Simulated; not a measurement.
Values are calculated unless marked as measured or tabulated.
Task: Coulomb parameter of the 5d shell of the rhenium ion Re2+ in the model configuration [Xe] 4f14 5d3 6p2, as a second difference U = [E(n + 0.25) + E(n - 0.25) - 2 E(n)] / (0.25)^2 with all orbitals relaxed. "Bare": the charge of the atom changes with n. "Screened": the 6p shell takes up the change at fixed total charge, which measures U(5d,5d) + U(6p,6p) - 2 U(5d,6p). Code: a radial shooting solver on a logarithmic mesh with Libxc functionals. Model: scalar-relativistic Kohn-Sham, PBE, spin-unpolarised, spherical densities, point nucleus. Estimate both.

Result: U(bare) = 11.544 eV, U(screened by 6p) = 1.999 eV, against the Slater integral F0(5d,5d) = 14.862 eV with frozen orbitals.

Timing: 5 timed runs behind this took 0.21 to 0.22 s of wall time each (median 0.22 s), on one thread (processor not recorded).
